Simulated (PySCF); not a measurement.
## Bonding in `C[N+]1(C)CC[CH2][GaH2-]1`

Species: C5H14GaN.
Numbering: `[CH3:1][N+:2]1([CH3:3])[CH2:4][CH2:5][CH2:6][GaH2-:7]1` (hydrogens: H8, H9, H10 on C1; H11, H12, H13 on C3; H14, H15 on C4; H16, H17 on C5; H18, H19 on C6; H20, H21 on Ga7)

Structure used (PBE0-D3(BJ)/def2-SVP), in Å, numbered top down from 1:
```xyz
21
C5H14GaN angstrom
C      2.1200    1.4918   -1.3001
N      1.5319    0.7850   -0.1626
C      2.5822    0.2798    0.7178
C      0.5775    1.6416    0.5701
C     -0.7311    1.7920   -0.1949
C     -1.3227    0.4190   -0.5263
Ga     0.2332   -0.7976   -0.8955
H      2.7922    0.8163   -1.8451
H      2.6891    2.3779   -0.9623
H      1.3357    1.8145   -1.9958
H      2.1325   -0.2894    1.5418
H      3.2429   -0.3954    0.1568
H      3.1880    1.1061    1.1339
H      1.0485    2.6176    0.7968
H      0.3754    1.1438    1.5321
H     -1.4083    2.4200    0.4106
H     -0.5508    2.3676   -1.1188
H     -1.8865    0.0297    0.3377
H     -2.0316    0.4864   -1.3652
H      0.7661   -0.9841   -2.3757
H      0.5369   -1.9496    0.1507
```

Bond orders from the PBE0/pcSseg-1 density (PySCF). One conformer (not necessarily the lowest) at the PBE0-D3(BJ)/def2-SVP geometry, without solvent, vibrations or thermal averaging. The calculation is non-relativistic, for gallium too.

Task: How far do the computed orders between heavy atoms stray from the drawn ones?

Result: The largest departure is 0.731, at Ga7–N2 (drawn single, 0.269). Drawn single, order below 0.88: C6–Ga7 (0.815) and Ga7–N2 (0.269). The SMILES, with its formal charges, is one Lewis structure only.

Task: Give the Mayer order of every bond between heavy atoms, beside its length.

Result: 
```tsv
bond	drawn as	length (Å)	Mayer order
C1–N2	single	1.463	0.918
N2–C3	single	1.461	0.926
N2–C4	single	1.477	0.883
C4–C5	single	1.523	1.041
C5–C6	single	1.531	1.015
C6–Ga7	single	2.009	0.815
Ga7–N2	single	2.175	0.269
```

By pair of heavy elements: C–N: lowest N2–C4 (0.883, 1.477 Å), highest N2–C3 (0.926, 1.461 Å). C–C: lowest C5–C6 (1.015, 1.531 Å), highest C4–C5 (1.041, 1.523 Å).

Task: And the bonds to hydrogen?

Result: C–H: 0.94 to 0.96 (12 bonds); Ga–H: 0.94 (2 bonds).

Task: Sum the orders of all bonds at each heavy atom with more than one neighbour and set the sums beside the valence in the SMILES.

Result: C1 3.786 (drawn 4), N2 2.996 (drawn 4), C3 3.802 (drawn 4), C4 3.816 (drawn 4), C5 3.948 (drawn 4), C6 3.725 (drawn 4), Ga7 2.963 (drawn 4). Orders between atoms that aren't bonded are not in these sums.

The Mayer order sums products of elements of PS (density times overlap matrix) between the two atoms' basis functions, so it depends on the basis set.

These values come from a run that also computed NMR shieldings. On one thread, x86-64 server, no GPU, on a shared host, this took 2.1 min wall, 89 s CPU.
